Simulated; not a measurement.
Values are calculated unless marked as measured or tabulated.
Species: Bk28+. Configuration: [Xe] 4f14 5d1. Code: a radial shooting solver on a logarithmic mesh with Libxc functionals. Model: scalar-relativistic Kohn-Sham, PBE, spin-polarised, spherical densities, finite nucleus; open shells are filled with parallel spins first (spin-orbit coupling, left out, can overturn this in heavy ions); Fermi nuclear charge, rms radius 5.82 fm (estimated from 0.836 A^(1/3) + 0.57 fm).

Unscreened Slater integrals over Kohn-Sham orbitals (cm^-1). They are taken over the spin-up orbitals.

integral,value
"F0(5d,5d)",290170
"F2(5d,5d)",154090
"F4(5d,5d)",106850
"F0(5d,5p)",301180
"F2(5d,5p)",159650
"G1(5d,5p)",201210
"G3(5d,5p)",128550
"F0(5d,5s)",312440
"G2(5d,5s)",146210
"F0(5d,4f)",361000
"F2(5d,4f)",110360
"F4(5d,4f)",56290
"G1(5d,4f)",31722
"G3(5d,4f)",34279
"G5(5d,4f)",29090
"F0(5p,5p)",314210
"F2(5p,5p)",169460
"F0(5p,5s)",327710
"G1(5p,5s)",216910
"F0(5p,4f)",383720
"F2(5p,4f)",126170
"G2(5p,4f)",38123
"G4(5p,4f)",35893
"F0(5s,5s)",344200
"F0(5s,4f)",412610
"G3(5s,4f)",47927
"F0(4f,4f)",632680
"F2(4f,4f)",330390
"F4(4f,4f)",214360
"F6(4f,4f)",156420

Derived for the open shells (J is the average intra-shell exchange parameter used in DFT+U). 5d: Racah B = F2/49 - 5 F4/441 = 1933 cm^-1, C = 35 F4/441 = 8480 cm^-1, C/B = 4.39, F4/F2 = 0.693, J = (F2 + F4)/14 = 18640 cm^-1.

The calculation behind this needed 0.26 s (wall time) on one thread (processor not recorded).
